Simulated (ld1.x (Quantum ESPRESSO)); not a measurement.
Am (Z = 95): variants of one RRKJ potential

Base potential:

```json
{
 "Element": "americium (Am)",
 "Generator": "ld1.x (Quantum ESPRESSO) 7.5",
 "Type": "norm-conserving RRKJ (Kleinman–Bylander form)",
 "Functional": "LDA (PZ)",
 "Relativity": "scalar-relativistic",
 "Frozen core": "[Xe] 4f14 5d10",
 "Valence charge": "17",
 "Reference configuration": "5f7 6s2 6p6 6d0 7s0.5 7p0 (charge +1.5)",
 "Partial waves": "6s (bound): rc 2.40 bohr; 6p (bound): rc 2.50 bohr; 6d (bound, empty): rc 2.65 bohr; 5f (bound): rc 1.45 bohr",
 "Local potential": "all-electron potential smoothed inside 2.40 bohr (lloc = -2)",
 "Core correction": "Bessel-smoothed model core, default radius (core density twice the valence density)"
}
```

Occupied shells without a wave of their own: 7s. They enter only through the test configuration that unscreens the potential, and ld1.x also counts them in the model core charge.

Cutoffs, loose and tight: the cutoffs (Ry, on a coarse ladder) from which the occupation-weighted sum of valence levels, in a spherical-Bessel basis at the reference potential, stays within 10 and 1 mRy of its value at 400 Ry. They do not see the model core or the augmentation charge, which bear on the density cutoff. Test errors are all-electron minus pseudo excitation energies from the reference, over the configurations 5f7 6s2 6p6 6d0 7s2 7p0; 5f7 6s2 6p6 6d0 7s1 7p0; 5f7 6s2 6p6 6d0 7s0 7p0; 5f6 6s2 6p6 6d0 7s2 7p0; 5f7 6s2 6p5 6d0 7s2 7p0; 5f6 6s2 6p6 6d0 7s0 7p0; 5f7 6s2 6p6 6d0 7s1.5 7p0 (two spin-polarised tests are not counted in the largest error). A dash means not determined; rows that change the core or the reference have their own tests.

With those shells counted twice in exchange and correlation these files are broken, and their errors move erratically; no question is asked of them.

The default core radius of the base comes out at 0.98 bohr.

| change | outcome | cutoff, loose | cutoff, tight | bound ghosts | largest test error (meV) |
| --- | --- | --- | --- | --- | --- |
| base | generated, misses its reference levels by 1.21 eV | 100 Ry | 110 Ry | none | +2160 |
| core correction none | generated, misses its reference levels by 1.21 eV | 100 Ry | 110 Ry | none | +2277 |
| core correction Bessel-smoothed model core inside 0.72 bohr | generated, misses its reference levels by 1.21 eV | 100 Ry | 110 Ry | none | +2160 |
| core correction Bessel-smoothed model core inside 0.88 bohr | generated, misses its reference levels by 1.21 eV | 100 Ry | 110 Ry | none | +2160 |
| core correction Bessel-smoothed model core inside 1.12 bohr | generated, misses its reference levels by 1.21 eV | 100 Ry | 110 Ry | none | +2160 |
| core correction Bessel-smoothed model core inside 1.28 bohr | generated, misses its reference levels by 1.21 eV | 100 Ry | 110 Ry | none | +2161 |
| core correction Bessel-smoothed model core inside 1.50 bohr | generated, misses its reference levels by 1.21 eV | 100 Ry | 110 Ry | none | +2165 |
| core correction Bessel-smoothed model core inside 1.72 bohr | generated, misses its reference levels by 1.21 eV | 100 Ry | 110 Ry | none | +2172 |

Run times: 8 timed runs behind this took 3.3 to 3.4 s of wall time each (median 3.4 s), on one thread (processor not recorded).
